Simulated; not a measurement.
Mo(C6H5F)(CO)3 (C₉H₅FMoO₃), 19 atoms. Hardware: 2 threads of AMD EPYC 7R13 on a shared host and a share (18 GiB) of an NVIDIA H100 80GB HBM3.

In the def2 sets Mo takes a core potential; there is no spin–orbit coupling. Correlated methods freeze 13 core orbitals; core or outer-core shells of Mo are correlated, in sets that lack core-valence functions. Single mean-field runs in def2-TZVP are fitted with def2-universal-jkfit.

Question: How many basis functions does each of these runs have, and roughly what does it cost? PBE-D4/def2-SVP, charge 0 singlet, energy, from earlier orbitals; r2SCAN0-D4/def2-TZVP, charge 0 singlet, energy, from earlier orbitals; PBE with 50 % exact exchange/def2-SVP, charge 0 singlet, energy, from earlier orbitals; B3LYP-D4/def2-TZVP, charge 0 singlet, energy, from earlier orbitals; PBE-D4/def2-TZVP, charge 1 doublet at the geometry of the charge 0 singlet, energy, from earlier orbitals; RPA@PBE/def2-TZVP, charge 0 triplet, energy, from earlier orbitals; PBE with 15 % exact exchange/def2-SVP, charge 0 singlet, energy, from earlier orbitals; PBE with 10 % exact exchange/def2-SVP, charge 0 triplet, energy, from earlier orbitals; PBE with 5 % exact exchange/def2-SVP, charge 0 triplet, energy, from earlier orbitals; CCSD(T)/def2-SVP, charge 0 singlet, energy, from earlier orbitals; r2SCAN0-D4/def2-TZVP, charge 0 triplet, energy, from earlier orbitals; LDA (SPW92)/def2-TZVP, charge 0 triplet, energy, from earlier orbitals.

Answer: Other jobs shared the machine, so times can vary by a factor of up to 3.

```
                                                                                                      run  functions  fitting or Cholesky vectors  wall time  peak host memory (GiB)
                                         PBE-D4/def2-SVP, charge 0 singlet, energy, from earlier orbitals        238                         2592        2 s                    0.91
                   PBE with 50 % exact exchange/def2-SVP, charge 0 singlet, energy, from earlier orbitals        238                         2842      2.2 s                    0.92
                    PBE with 5 % exact exchange/def2-SVP, charge 0 triplet, energy, from earlier orbitals        238                         2407      2.4 s                    0.97
                   PBE with 10 % exact exchange/def2-SVP, charge 0 triplet, energy, from earlier orbitals        238                         2407      2.5 s                    0.93
                                   LDA (SPW92)/def2-TZVP, charge 0 triplet, energy, from earlier orbitals        473                         1328      2.6 s                       1
                                      B3LYP-D4/def2-TZVP, charge 0 singlet, energy, from earlier orbitals        473                         1328      3.2 s                    0.98
                                    r2SCAN0-D4/def2-TZVP, charge 0 singlet, energy, from earlier orbitals        473                         1328        4 s                       1
                   PBE with 15 % exact exchange/def2-SVP, charge 0 singlet, energy, from earlier orbitals        238                         2610        4 s                     0.9
                                    r2SCAN0-D4/def2-TZVP, charge 0 triplet, energy, from earlier orbitals        473                         1328      5.5 s                     1.3
                                       RPA@PBE/def2-TZVP, charge 0 triplet, energy, from earlier orbitals        473                         3230        6 s                     2.9
PBE-D4/def2-TZVP, charge 1 doublet at the geometry of the charge 0 singlet, energy, from earlier orbitals        473                         1328        7 s                     1.1
                                        CCSD(T)/def2-SVP, charge 0 singlet, energy, from earlier orbitals        238                         2403      9.6 s                    0.87
```
